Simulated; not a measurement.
**F2HNSiSn: structure from calculated spectroscopic constants**

These gas-phase data were calculated for one isomer of F2HNSiSn at B3LYP-D3(BJ)/def2-SVP (harmonic, unscaled wavenumbers; equilibrium rotational constants with average atomic masses):

```
rotational constants            : 6.656, 0.7405, 0.6901 GHz
all wavenumbers above 1500 cm⁻¹ : 2294
dipole moment                   : 5.94 D (PBE0/def2-TZVPD)
```

Candidates:

(1) `F[Si]1(F)[NH][Sn]1`, a singlet
(2) `F[SiH](F)[N]=[Sn]`, a singlet

Question: Assign the data to one candidate and say why.

Answer: Candidate (2). No mode falls between 3250 and 3800 cm⁻¹, where the N–H stretch of (1) would stand.

The same quantities for all candidates:

|  | rotational constants (GHz) | wavenumbers above 1500 cm⁻¹ | dipole (D) | E above the lowest, B3LYP-D3(BJ)/def2-SVP (kcal/mol) |
| --- | --- | --- | --- | --- |
| (1) | 5.356, 1.077, 1.016 | 3557 | 4.15 | 7.4 |
| (2) | 6.656, 0.7405, 0.6901 | 2294 | 5.94 | 0.0 |

Harmonic stretches to hydrogen usually lie a few per cent above observed fundamentals. Each candidate is one conformer. Atoms past krypton carry core potentials. Programs: an electronic-structure code.

Time and hardware: 6 timed runs behind this (inputs of 6 atoms) took 17 s to 2.3 min of wall time each (median 35 s), on one thread of Intel Xeon Platinum 8259CL (Skylake/Cascade Lake). Launch command: `dft run input.yaml --threads 1 --pin off --max-ram 2610MiB --events-out events.jsonl --progress --plain --runs-dir runs`. The hosts were shared, and the program was a development build.
